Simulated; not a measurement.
Spin states of [PtO]+, started linear. Each multiplicity (2, 4, 6) was relaxed separately, from its own PBE0/def2-TZVP with def2 ECPs geometry; that of the doublet:

```xyz
2

Pt     0.0009    -0.0220    -0.8632
O     -0.0009     0.0220     0.8632
```

Charge 1. Energies are electronic, without zero-point terms. Only these multiplicities were tried. The multiplicity alone is fixed; the spatial state is the one that the search reached.

Results with frozen-core CCSD(T)/def2-TZVP with def2 ECPs (unrestricted):

```csv
state,ΔE (kcal/mol),<S²> of the reference,point group,bonding,Hessian
doublet,7.1,1.80,C∞v,same bonds,minimum
quartet,0.0,3.79,C∞v,same bonds,minimum
sextet,63.1,8.78,C∞v,same bonds,minimum
```

- doublet: Distances (Å): Pt1–O2 1.737.
- quartet: Distances (Å): Pt1–O2 1.738.
- sextet: Distances (Å): Pt1–O2 1.940.

Frozen orbitals beyond the core potentials: 1. Spin–orbit coupling is left out, which matters for heavy atoms.
doublet: <S²> of the reference determinant is 1.80 against 0.75 for a pure state, so the energy is that of a mixture of spin states.
doublet: The T1 diagnostic is 0.065, a warning sign for a single-reference method.
quartet: The T1 diagnostic is 0.069, a warning sign for a single-reference method.
sextet: The T1 diagnostic is 0.051, a warning sign for a single-reference method.
